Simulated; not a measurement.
Start from `C[SiH](F)P` and change one atom or group to get `B[SiH2][SiH](C)F`.

PBE0-D4/def2-TZVP geometries, multiplicity 1. Each molecule was computed in one conformer, which needn't be the lowest.

```csv
property,`C[SiH](F)P`
LUMO energy (PBE0/def2-TZVPP) / eV,0.16
HOMO energy (B3LYP/def2-TZVPP) / eV,-7.39
HOMO–LUMO gap (B3LYP/def2-TZVPP) / eV,7.33
HOMO–LUMO gap (PBE/def2-TZVPP) / eV,5.74
HOMO–LUMO gap (PBE0/def2-TZVPP) / eV,7.77
zero-point energy (PBE0-D4/def2-TZVP) / kJ/mol,173.7
```

Task: Give the same properties after the change, and the shifts. (Best estimate.)

Result: Computed: 
```
                                      property  `B[SiH2][SiH](C)F`  shift
            LUMO energy (PBE0/def2-TZVPP) / eV               -2.44  -2.60
           HOMO energy (B3LYP/def2-TZVPP) / eV               -7.56  -0.17
         HOMO–LUMO gap (B3LYP/def2-TZVPP) / eV                4.93  -2.40
           HOMO–LUMO gap (PBE/def2-TZVPP) / eV                3.29  -2.45
          HOMO–LUMO gap (PBE0/def2-TZVPP) / eV                5.31  -2.46
zero-point energy (PBE0-D4/def2-TZVP) / kJ/mol               224.4   50.7
```

With PBE0 the HOMO falls by 0.14 eV and the LUMO falls by 2.60 eV, so the gap narrows by about 2.46 eV. PBE moves the HOMO by -0.18 eV and ωB97M-V by -0.05 eV. The zero-point energy changes by 50.7 kJ/mol with +9 modes.

B3LYP here is the variant with VWN-RPA as its local correlation; programs differ in this.

Positive LUMOs are unbound, so they and the gaps depend on the basis.

Wall-clock times of runs on species here (10 to 13 atoms): PBE0-D4/def2-TZVPP single point (2 runs), 3.1 to 4.6 s each; B97M-V/def2-TZVPP single point (2 runs), 8 to 14 s each; wB97M-V/def2-TZVPP single point (2 runs), 11 to 18 s each; PBE0-D4/def2-TZVP relaxation (2 runs), 58 s to 1.9 min each; PBE0-D4/def2-TZVP vibrational analysis (2 runs), 2.6 to 2.9 min each. They ran on 2 to 4 threads of AMD EPYC 7B13 or Arm Neoverse V1. The hosts were shared, and the program was a development build.
